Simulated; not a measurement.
Consider the substitution at a C–Sn bond: `C[CH2][SnH2][F]` + `CC(C)(C)N` → `CCNC(C)(C)C` + `[F][SnH3]`.

Isolated molecules relaxed with PBE0-D4/def2-TZVP; ΔE leaves out vibrations. CCSD(T)/CBS is the MP2 limit (def2-TZVPP, def2-QZVPP) plus CCSD(T) − MP2 in def2-TZVPP, frozen cores. DFT in def2-TZVPP. HSE06 is defined as in plane-wave codes. def2 core potentials past Kr. For Sn outer-core shells are correlated without core-valence functions, which leaves a few kJ/mol of doubt a bond. One conformer a species, not always the lowest.

`C[CH2][SnH2][F]`:

```xyz
11

C    -0.325    0.031   -1.454
C     0.359   -0.699   -0.307
Sn    0.026    0.257    1.574
F     0.617    2.072    1.256
H    -1.411    0.046   -1.335
H    -0.109   -0.453   -2.411
H     0.012    1.067   -1.525
H     0.012   -1.732   -0.224
H     1.442   -0.737   -0.449
H    -1.619    0.430    2.001
H     0.994   -0.281    2.874
```

`CC(C)(C)N`:

Z-matrix (Å, degrees):
```
C
C 1 1.523
H 1 1.092 2 111.0
H 1 1.092 2 110.3 3 -120.7
H 1 1.094 2 110.8 3 119.7
C 2 1.523 1 110.0 3 61.6
C 2 1.530 1 109.8 3 -59.2
N 2 1.464 1 107.4 3 178.2
H 6 1.092 2 110.3 1 59.1
H 6 1.094 2 110.8 1 178.8
H 6 1.092 2 111.0 1 -61.6
H 7 1.094 2 110.6 1 -179.3
H 7 1.094 2 111.7 1 60.5
H 7 1.094 2 110.6 1 -59.7
H 8 1.014 2 110.0 1 179.4
H 8 1.014 2 110.0 1 62.3
```

`CCNC(C)(C)C`:

Cartesian coordinates in Å:
```
C 0.096 1.232 2.319
C -0.915 0.789 1.272
N -0.457 0.894 -0.102
C 0.050 -0.304 -0.773
C -1.118 -1.245 -1.056
C 0.638 0.165 -2.098
C 1.128 -1.051 0.019
H -0.332 1.180 3.324
H 0.996 0.615 2.300
H 0.396 2.270 2.146
H -1.217 -0.244 1.466
H -1.826 1.388 1.391
H 0.220 1.642 -0.185
H -1.576 -1.609 -0.133
H -1.886 -0.727 -1.634
H -0.779 -2.118 -1.620
H 1.485 0.838 -1.930
H -0.115 0.701 -2.679
H 0.998 -0.681 -2.686
H 0.746 -1.400 0.981
H 1.990 -0.406 0.207
H 1.477 -1.929 -0.532
```

`[F][SnH3]`:

Z-matrix (Å, degrees):
```
Sn
F 1 1.926
H 1 1.701 2 104.7
H 1 1.701 2 104.7 3 -120.0
H 1 1.701 2 104.7 3 120.0
```

CCSD(T)/CBS gives +0.69 eV.

Task: Another level gave +0.60 eV. Which?
A. BLYP/def2-TZVPP
B. PBE0-D4/def2-TZVPP
C. HSE06/def2-TZVPP
D. CAM-B3LYP-D4/def2-TZVPP

Result: B. PBE0-D4 0.60, CAM-B3LYP-D4 0.55, HSE06 0.64, BLYP 0.70 eV.

Largest T1 diagnostic among the species: 0.014.

From BLYP to BHLYP (50 % exact exchange), in def2-TZVPP and without D4, ΔE moves by −0.08 eV. The D4 term adds −0.07 eV with B3LYP and −0.05 eV with PBE0; it sums over pairs of atoms, weighted by their polarisabilities, and B3LYP, whose exchange is more repulsive, gets the larger term.

B3LYP here is the variant with VWN-RPA as its local correlation; programs differ in this.

CCSD(T)/CBS has its own doubt, a few kJ/mol and more with outer-core shells, so smaller differences from it don't rank the levels.

Wall times of runs on species here (5 to 22 atoms): PBE0-D4/def2-TZVPP single point (4 runs), 0.85 to 6.5 s each on 2 to 4 threads, plus one NVIDIA H100 GPU for one of the runs; CAM-B3LYP-D4/def2-TZVPP single point (4 runs), 1.2 to 7 s each on 2 to 4 threads, plus one NVIDIA H100 GPU for one of the runs; B3LYP-D4/def2-TZVPP single point (4 runs), 1.2 to 11 s each on 2 to 4 threads, plus one NVIDIA H100 GPU for one of the runs; PBE0-D4/def2-TZVP relaxation (4 runs), 4.6 to 37 s each on 2 to 4 threads, plus one NVIDIA H100 GPU for one of the runs; CCSD(T)/def2-TZVPP single point (4 runs), 7.5 s to 10 min each on 2 to 4 threads, plus one NVIDIA H100 GPU for one of the runs; PBE0-D4/def2-TZVP vibrational analysis (3 runs), 22 s to 5.1 min each on 2 to 4 threads. The processor was Arm Neoverse V1 (where recorded). Some hosts and some GPUs were shared with other jobs. The program was a development build.
